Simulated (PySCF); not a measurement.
Several species in one continuum solvent.

Computed with PySCF at CAM-B3LYP/def2-SVPD, non-relativistic, each on one gas-phase PBE0-D3(BJ)/def2-SVP geometry that isn't relaxed in the solvent. The solvent is an IEF-PCM continuum (van der Waals radii × 1.2). Only the electrostatic response of the medium enters.

Question: Order them by E(solvent) − E(gas) in acetonitrile (ε = 35.69), most negative first (kJ/mol).
A. `CC1=NCCC1` (2-methyl-1-pyrroline)
B. `[CH2:1]=[CH:2][c:3]1[cH:4][cH:5][cH:6][c:7]([F:8])[c:9]1[F:10]` with C1–C2–C3–C4 -1°
C. `N#CC1=CC=CC12CC2`

Answer: C (-30.3), A (-19.5), B (-15.5).

```csv
SMILES,charge,ΔE (kJ/mol),polarisation term (kJ/mol),HOMO shift (eV),dipole gas (D),dipole solvent (D),atoms,"lowest singlet, gas (eV)","lowest singlet, solvent (eV)"
N#CC1=CC=CC12CC2,0,-30.3,-37.1,+0.08,4.50,6.09,16,4.50,4.45
CC1=NCCC1,0,-19.5,-24.5,-0.25,2.18,3.17,15,5.67,5.89
C=Cc1cccc(F)c1F,0,-15.5,-18.1,+0.11,2.58,3.45,16,4.95,4.94
```

The polarisation term is half the interaction of the solute with the induced surface charges. Singlets are vertical TDDFT energies (frozen core, non-equilibrium response), the lowest in each medium.

Time and hardware: 6 timed runs behind this (TDDFT CAM-B3LYP/def2-SVPD; inputs of 15 to 16 atoms) needed 39 s to 4.6 min of wall time each (median 77 s), on one thread (processor not recorded).
